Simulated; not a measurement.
The radium ion Ra3+, 85 electrons, occupied as [Xe] 4f14 5d9.5 6s2 6p5 7s0.5 (fractional occupations, a model configuration). Calculated with a radial shooting solver on a logarithmic mesh with Libxc functionals: Dirac Kohn-Sham, PBE, spin-unpolarised, spherical densities, finite nucleus; open shells are shared between the two j in proportion to 2j + 1; Fermi nuclear charge, rms radius 5.7211 fm.

X-ray form factor f0, the Fourier transform of the density (f0(0) = 85):

sin(theta)/lambda (1/angstrom),f0 (electrons)
0.05,83.995
0.1,81.300
0.15,77.605
0.2,73.536
0.25,69.486
0.3,65.652
0.4,58.842
0.5,53.025
0.6,47.955
0.8,39.679
1,33.395
1.25,27.300
1.5,22.571
2,16.643

Cost: the calculation behind this took 0.2 s of wall time on one thread (processor not recorded).
